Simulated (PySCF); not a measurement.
Geometry (Å), X unknown:
```json
{"atom": "X1", "x": "0.11", "y": "-0.01", "z": "0.11"}
{"atom": "Cl2", "x": "0.11", "y": "-0.01", "z": "2.51"}
{"atom": "C3", "x": "0.22", "y": "-0.01", "z": "-1.80"}
{"atom": "O4", "x": "0.30", "y": "0.00", "z": "-2.93"}
{"atom": "Cl5", "x": "2.52", "y": "-0.03", "z": "0.05"}
{"atom": "C6", "x": "-1.78", "y": "0.01", "z": "0.25"}
{"atom": "O7", "x": "-2.91", "y": "0.02", "z": "0.35"}
{"atom": "C8", "x": "0.32", "y": "1.94", "z": "0.29"}
{"atom": "O9", "x": "0.49", "y": "3.04", "z": "0.46"}
{"atom": "C10", "x": "0.28", "y": "-1.96", "z": "0.29"}
{"atom": "O11", "x": "0.44", "y": "-3.07", "z": "0.45"}
```

Total charge 0, multiplicity 1, PBE0-D3(BJ)/def2-SVP geometry.

GIAO shieldings of the other atoms, PBE0, x2c-TZVPall-2c with free s on X and pcSseg-1 elsewhere, two-component X2C with screened spin–orbit coupling, gas phase (PySCF).

```csv
atoms,spin-free (ppm),with spin–orbit (ppm)
Cl2/Cl5,1237.1,1263.7
O4/O7,-77.4,-76.2
O9/O11,-92.5,-90.8
C3/C6,-22.1,-8.6
C8/C10,-22.8,-10.0
```

The difference holds spin–orbit coupling and the nuclei's own spin-dependent field terms, which count from fluorine on.

What is X, and roughly what is its own shielding with spin–orbit coupling?

## Answers

X is ruthenium (Ru); σ = -181 ppm at X1. The compound is cis-RuCl2(CO)4 ([O+]#[C-]->[Ru]([Cl])([Cl])(<-[C-]#[O+])(<-[C-]#[O+])<-[C-]#[O+], C4Cl2O4Ru).

Run times: of two timed runs behind this (inputs of 11 atoms), the shorter needed 3.3 min of wall time and the longer 10 min, on one thread of Arm Neoverse V2. The hosts were shared with other jobs.
